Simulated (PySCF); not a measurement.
Can point charges reproduce the dipole moment of `CN1CCCC1=O` (N-methylpyrrolidin-2-one)?

Coordinates (PBE0-D3(BJ)/def2-SVP, Å) and charges (e) from the PBE0/pcSseg-1 density (PySCF):

| atom | x | y | z | Mulliken | IAO | Hirshfeld | ESP-fitted |
| --- | --- | --- | --- | --- | --- | --- | --- |
| C1 | 2.143 | -0.067 | 0.290 | -0.0620 | -0.3109 | -0.0636 | -0.4357 |
| N2 | 0.724 | -0.095 | 0.104 | -0.7093 | -0.1880 | -0.0463 | -0.0120 |
| C3 | 0.022 | 0.843 | -0.737 | +0.0577 | -0.1496 | -0.0169 | -0.1465 |
| C4 | -1.394 | 0.259 | -0.812 | -0.2512 | -0.2605 | -0.0672 | -0.0970 |
| C5 | -1.527 | -0.534 | 0.483 | -0.2614 | -0.3140 | -0.0763 | -0.3069 |
| C6 | -0.096 | -0.895 | 0.851 | +0.4847 | +0.4196 | +0.1654 | +0.5487 |
| O7 | 0.269 | -1.709 | 1.670 | -0.4335 | -0.5025 | -0.3009 | -0.5692 |
| H8 | 2.481 | 0.904 | 0.694 | +0.1102 | +0.1346 | +0.0425 | +0.1418 |
| H9 | 2.677 | -0.250 | -0.657 | +0.1147 | +0.1387 | +0.0438 | +0.1417 |
| H10 | 2.398 | -0.859 | 1.008 | +0.1426 | +0.1761 | +0.0495 | +0.1763 |
| H11 | 0.029 | 1.859 | -0.292 | +0.1185 | +0.1213 | +0.0348 | +0.0866 |
| H12 | 0.500 | 0.922 | -1.728 | +0.1225 | +0.1365 | +0.0436 | +0.0933 |
| H13 | -1.465 | -0.419 | -1.676 | +0.1350 | +0.1402 | +0.0422 | +0.0676 |
| H14 | -2.160 | 1.036 | -0.938 | +0.1300 | +0.1427 | +0.0459 | +0.0747 |
| H15 | -1.936 | 0.072 | 1.309 | +0.1511 | +0.1552 | +0.0504 | +0.1196 |
| H16 | -2.145 | -1.439 | 0.412 | +0.1504 | +0.1606 | +0.0529 | +0.1171 |

Q: Compute μ = Σ q r for each scheme (1 e·Å = 4.803 D) and compare with the dipole of the full density.

A: The full density gives (-0.40, 2.87, -2.65) D, 3.93 D in size; dipole vectors point from the negative to the positive end.

```csv
scheme,μx,μy,μz,size (D),share of the full size (%),angle to the full dipole (°)
Mulliken,-0.80,3.15,-2.68,4.21,107,6
IAO,-0.47,3.13,-2.94,4.32,110,1
Hirshfeld,-0.31,2.07,-2.00,2.89,74,1
ESP-fitted,-0.42,2.90,-2.66,3.96,101,0
```

Q: Which set comes closest?

A: Length of the difference vector: ESP-fitted 0.05 D, IAO 0.40 D, Mulliken 0.49 D, Hirshfeld 1.03 D. Closest: ESP-fitted. ESP charges are fitted to the potential around the molecule, whose slowest-falling term is the dipole's. 

Q: What is left for the Hirshfeld atoms' own dipoles?

A: The shares of the density sum to the whole, so what Σ q r misses lies in dipoles about the nuclei. The atomic dipoles sum to (-0.40, 2.87, -2.65) − (-0.31, 2.07, -2.00) = (-0.09, 0.80, -0.65) D, 1.03 D in size.

Q: With the origin at the mean of the coordinates, (0.033, -0.023, -0.001) Å, which are the largest single terms, by size, of the ESP-fitted dipole along the direction of the full one?

A: O7 +6.52, C6 -3.16, H10 -1.30, C1 +0.93, H12 +0.81 D; all 16 atoms together +3.96 D. The single terms depend on the origin, their sum doesn't.

Q: Give the size of the full dipole in other units.

A: 3.93 D = 1.545 au = 0.817 e·Å = 13.10 × 10⁻³⁰ C·m.

Geometry: PBE0-D3(BJ)/def2-SVP, one conformer, isolated molecule.

The PBE0/pcSseg-1 NMR shielding run behind this (16 atoms in its input) took 32 s on one thread (processor not recorded).
